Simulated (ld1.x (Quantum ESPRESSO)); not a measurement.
**Pseudopotential generation for tellurium: PAW, revPBE, scalar-relativistic.**

Input for ld1.x (Quantum ESPRESSO) 7.5:

```
&input
   title='Te', zed=52., rel=1, dft='REVPBE', iswitch=3,
   config='[Kr] 4d10 4f-2 5s2 5p3',
   nld=4, rlderiv=2.60, eminld=-6.0, emaxld=5.0, deld=0.02
 /
 &inputp
   pseudotype=3, lpaw=.true., tm=.true., lloc=-1, rcloc=2.00,
   nlcc=.true., new_core_ps=.true., rcore=1.15,
   which_augfun='GAUSS', rmatch_augfun=1.50,
   file_pseudopw='Te.UPF', file_wfcaegen='ae.wfc', file_wfcncgen='nc.wfc', file_beta='beta', file_chi='chi', file_wfcusgen='us.wfc'
 /
8
5S  1  0   2.00   0.00  1.60  1.90  0.0
5S  1  0   0.00  -0.95  1.60  1.90  0.0
5P  2  1   3.00   0.00  2.20  2.40  0.0
5P  2  1   0.00   2.25  2.20  2.40  0.0
4D  3  2  10.00   0.00  1.40  1.70  0.0
4D  3  2   0.00  -1.95  1.40  1.70  0.0
4F  4  3  -2.00   0.40  1.70  2.30  0.0
4F  4  3  -2.00   1.00  1.70  2.30  0.0
 &test
   configts(1)='4d10 5s2 5p3'
 /
```

Command:

```bash
ld1.x < Te.in > Te.out
```

The program printed (shortened: banner, matrices, multipoles, cross overlaps and the repeated all-electron block are left out):

```
Program LD1 v.7.5
     --------------------------- All-electron run ----------------------------

     Te
     scalar relativistic calculation

     atomic number is 52.00
     dft =REVPBE   lsd =0 sic =0 latt =0  beta=0.20 tr2=1.0E-14
     Exchange-correlation= REVPBE
                           (   1   4   4   4   0   0   0)
     mesh =1245 r(mesh) =  99.36066 a.u. xmin = -7.00 dx = 0.01250
     1 Ry =  13.60569312 eV, c = 137.03599908

     n l     nl                  e(Ry)          e(Ha)          e(eV)
     1 0     1S 1( 2.00)     -2325.4680     -1162.7340    -31639.6036
     2 0     2S 1( 2.00)      -357.1768      -178.5884     -4859.6380
     2 1     2P 1( 6.00)      -320.6682      -160.3341     -4362.9137
     3 0     3S 1( 2.00)       -71.6165       -35.8082      -974.3917
     3 1     3P 1( 6.00)       -59.7516       -29.8758      -812.9615
     4 0     4S 1( 2.00)       -12.7485        -6.3742      -173.4518
     4 1     4P 1( 6.00)        -9.0737        -4.5368      -123.4538
     3 2     3D 1(10.00)       -41.8272       -20.9136      -569.0879
     4 2     4D 1(10.00)        -3.7227        -1.8614       -50.6504
     5 0     5S 1( 2.00)        -1.7183        -0.8591       -23.3782
     5 1     5P 1( 3.00)        -1.0019        -0.5010       -13.6320

     final scf error:  6.8E-15 reached in  23 iterations

     Etot =  -13588.745366 Ry,   -6794.372683 Ha, -184884.299382 eV

     Ekin =   14238.077834 Ry,    7119.038917 Ha,  193718.917675 eV
     Encl =  -32838.206352 Ry,  -16419.103176 Ha, -446786.558336 eV
     Eh   =    5362.393962 Ry,    2681.196981 Ha,   72959.086657 eV
     Exc  =    -351.010811 Ry,    -175.505406 Ha,   -4775.745378 eV

     normalization and overlap integrals

     s(1S/1S) =  1.000000  <r> =   0.0278  <r2> =    0.0010  r(max) =   0.0178
     s(2S/2S) =  1.000000  <r> =   0.1198  <r2> =    0.0169  r(max) =   0.1014
     s(2P/2P) =  1.000000  <r> =   0.1048  <r2> =    0.0134  r(max) =   0.0810
     s(3S/3S) =  1.000000  <r> =   0.3221  <r2> =    0.1186  r(max) =   0.2934
     s(3P/3P) =  1.000000  <r> =   0.3202  <r2> =    0.1189  r(max) =   0.2861
     s(4S/4S) =  1.000000  <r> =   0.7646  <r2> =    0.6607  r(max) =   0.7038
     s(4P/4P) =  1.000000  <r> =   0.8210  <r2> =    0.7685  r(max) =   0.7399
     s(3D/3D) =  1.000000  <r> =   0.2968  <r2> =    0.1043  r(max) =   0.2372
     s(4D/4D) =  1.000000  <r> =   0.9702  <r2> =    1.1059  r(max) =   0.8076
     s(5S/5S) =  1.000000  <r> =   2.0331  <r2> =    4.6675  r(max) =   1.7749
     s(5P/5P) =  1.000000  <r> =   2.4818  <r2> =    7.0262  r(max) =   2.1144

     ------------------------ End of All-electron run ------------------------

     --------------------- Generating PAW atomic setup --------------------

      Generating local potential from pseudized AE potential:
      Matching radius rcloc =   2.0000

      Local pseudo, rcloc= 2.011 Estimated cut-off energy=     5.90 Ry

      Computing core charge for nlcc:

       r > 1.16 : true rho core
      Core charge pseudized with two Bessel functions
      Integrated core pseudo-charge :  11.67
      Wfc-us  5S rcutus= 1.913  Estimated cut-off energy=    12.53 Ry
      Wfc-us  5S rcutus= 1.913  Estimated cut-off energy=    13.79 Ry
      Wfc-us  5P rcutus= 2.396  Estimated cut-off energy=    13.43 Ry
      Wfc-us  5P rcutus= 2.396  Estimated cut-off energy=    24.46 Ry
      Wfc-us  4D rcutus= 1.688  Estimated cut-off energy=    42.76 Ry
      Wfc-us  4D rcutus= 1.688  Estimated cut-off energy=    71.93 Ry
      Wfc-us  4F rcutus= 2.279  Estimated cut-off energy=    28.56 Ry
      Wfc-us  4F rcutus= 2.279  Estimated cut-off energy=    30.06 Ry

     Required augmentation: GAUSS   radius:    1.500000
     Message from routine us2paw:
     GAUSS augmentation functions are ususally harder than BESSEL; use BESSEL instead unless you have discontinuity in local potential

     Estimated PAW energy = -511.757953 Ryd

     ------------------- End of pseudopotential generation -------------------

     Computing logarithmic derivative in   2.59874
     Computing logarithmic derivative in   2.59874
     Computing the partial wave expansion
     R is outside the sphere for l=    0 j= 0.00
     R is outside the sphere for l=    0 j= 0.00
     R is outside the sphere for l=    1 j= 0.00
     R is outside the sphere for l=    1 j= 0.00
     R is outside the sphere for l=    2 j= 0.00
     R is outside the sphere for l=    2 j= 0.00
     R is outside the sphere for l=    3 j= 0.00
     R is outside the sphere for l=    3 j= 0.00

     ---------------------- Testing the pseudopotential ----------------------

     Te
     scalar relativistic calculation

     atomic number is 52.00   valence charge is 16.00
     dft = SLA  PW   REVX PBC   lsd =0 sic =0 latt =0  beta=0.20 tr2=1.0E-14
     mesh =1245 r(mesh) =  99.36066 xmin = -7.00 dx = 0.01250

     n l     nl             e AE (Ry)        e PS (Ry)    De AE-PS (Ry)
     3 2     4D   1(10.00)       -3.72273       -3.72274        0.00000
     1 0     5S   1( 2.00)       -1.71826       -1.71827        0.00001
     2 1     5P   1( 3.00)       -1.00194       -1.00194        0.00000

     eps = 2.0E-16  iter =  4

     Etot =  -13588.745366 Ry,   -6794.372683 Ha, -184884.299382 eV
     Etotps =  -511.757968 Ry,    -255.878984 Ha,   -6962.821870 eV

     Ekin =     334.539901 Ry,     167.269950 Ha,    4551.647226 eV
     Encl =    -647.517785 Ry,    -323.758892 Ha,   -8809.928274 eV
     Ehrt =     152.230725 Ry,      76.115362 Ha,    2071.204524 eV
     Ecxc =    -351.010809 Ry,    -175.505404 Ha,   -4775.745347 eV
     (Ecc =     -25.667808 Ry,     -12.833904 Ha,    -349.228315 eV)

     ---------------------- End of pseudopotential test ----------------------
```

Generation and configuration tests took about 1.8 s on one core of a shared server CPU.
